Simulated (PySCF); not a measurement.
## NMR parameters of (OMe)3Hf-O-SiH3

(OMe)3Hf-O-SiH3, C3H12HfO4Si, point group C1.

Geometry:
```json
{"atom": "Hf1", "x (Å)": "0.003", "y (Å)": "-0.022", "z (Å)": "0.042"}
{"atom": "O2", "x (Å)": "0.756", "y (Å)": "1.644", "z (Å)": "0.662"}
{"atom": "C3", "x (Å)": "1.323", "y (Å)": "2.804", "z (Å)": "1.152"}
{"atom": "O4", "x (Å)": "1.422", "y (Å)": "-1.289", "z (Å)": "-0.278"}
{"atom": "C5", "x (Å)": "2.474", "y (Å)": "-2.174", "z (Å)": "-0.413"}
{"atom": "O6", "x (Å)": "-1.213", "y (Å)": "-0.726", "z (Å)": "1.366"}
{"atom": "C7", "x (Å)": "-2.052", "y (Å)": "-1.226", "z (Å)": "2.343"}
{"atom": "O8", "x (Å)": "-0.970", "y (Å)": "0.298", "z (Å)": "-1.641"}
{"atom": "Si9", "x (Å)": "-1.770", "y (Å)": "0.600", "z (Å)": "-3.052"}
{"atom": "H10", "x (Å)": "0.877", "y (Å)": "3.091", "z (Å)": "2.121"}
{"atom": "H11", "x (Å)": "2.411", "y (Å)": "2.685", "z (Å)": "1.304"}
{"atom": "H12", "x (Å)": "1.173", "y (Å)": "3.646", "z (Å)": "0.452"}
{"atom": "H13", "x (Å)": "2.708", "y (Å)": "-2.352", "z (Å)": "-1.478"}
{"atom": "H14", "x (Å)": "2.238", "y (Å)": "-3.150", "z (Å)": "0.047"}
{"atom": "H15", "x (Å)": "3.389", "y (Å)": "-1.787", "z (Å)": "0.071"}
{"atom": "H16", "x (Å)": "-2.938", "y (Å)": "-1.712", "z (Å)": "1.896"}
{"atom": "H17", "x (Å)": "-1.536", "y (Å)": "-1.979", "z (Å)": "2.966"}
{"atom": "H18", "x (Å)": "-2.410", "y (Å)": "-0.424", "z (Å)": "3.013"}
{"atom": "H19", "x (Å)": "-2.284", "y (Å)": "2.005", "z (Å)": "-3.073"}
{"atom": "H20", "x (Å)": "-0.857", "y (Å)": "0.414", "z (Å)": "-4.223"}
{"atom": "H21", "x (Å)": "-2.931", "y (Å)": "-0.331", "z (Å)": "-3.207"}
```

GIAO calculations in PySCF on the PBE0-D3(BJ)/def2-SVP structure: isolated species, scalar relativity only through the core potential, equivalent atoms averaged; basis pcSseg-1 (def2-TZVP on Hf).

(1) Give the isotropic shieldings (ppm) with PBE0, wB97X-D.

(2) And the chemical shifts, against references computed in the same way?

(3) Which part of the shielding of Si9 depends on the functional?

Answers

(1) 
```json
{"atoms": "Si9", "environment": "silicon bonded to O, 3 H", "PBE0": "393.3", "wB97X-D": "394.9"}
{"atoms": "O8", "environment": "oxygen bonded to Hf, Si", "PBE0": "184.5", "wB97X-D": "192.5"}
{"atoms": "O2/O4/O6", "environment": "oxygen bonded to C, Hf", "PBE0": "190.3", "wB97X-D": "200.6"}
{"atoms": "C3/C5/C7", "environment": "carbon bonded to O, 3 H", "PBE0": "124.5", "wB97X-D": "125.4"}
{"atoms": "H19/H20/H21", "environment": "hydrogen on a silicon bonded to O", "PBE0": "26.32", "wB97X-D": "26.54"}
{"atoms": "H10/H11/H12/H13/H14/H15/H16/H17/H18", "environment": "hydrogen on a carbon bonded to O", "PBE0": "27.32", "wB97X-D": "27.52"}
{"atoms": "HOMO–LUMO gap (eV)", "environment": "–", "PBE0": "7.75", "wB97X-D": "11.34"}
```

(2) 
```csv
atoms,"nucleus, reference",PBE0,wB97X-D
Si9,"²⁹Si, TMS",-41.3,-41.9
O8,"¹⁷O, H2O",150.0,140.7
O2/O4/O6,"¹⁷O, H2O",144.3,132.6
C3/C5/C7,"¹³C, TMS",59.9,59.2
H19/H20/H21,"¹H, TMS",4.95,4.84
H10/H11/H12/H13/H14/H15/H16/H17/H18,"¹H, TMS",3.94,3.86
```

(3) Diamagnetic: PBE0 879, wB97X-D 879 ppm; paramagnetic: PBE0 -486, wB97X-D -484 ppm. The diamagnetic part, set mainly by inner electrons, hardly moves; the paramagnetic part goes with low-lying magnetically allowed excitations and carries the spread.

Hf is described by an effective core potential, so it has no shielding of its own here; spin–orbit effects on the atoms bonded to it, which can be large, are absent, and the values of these neighbours are rough. Experimental scales use liquid or dissolved standards, which lie at an offset from isolated H2O (liquid H2O: subtract about 36 ppm).

Wall-clock times with 21 atoms in the input: wB97X-D/pcSseg-1 Hf:def2-TZVP NMR shielding, 68 s; PBE0/pcSseg-1 Hf:def2-TZVP NMR shielding, 74 s. They ran on one thread of Arm Neoverse V2. This isn't a like-for-like benchmark. The hosts were shared with other jobs.
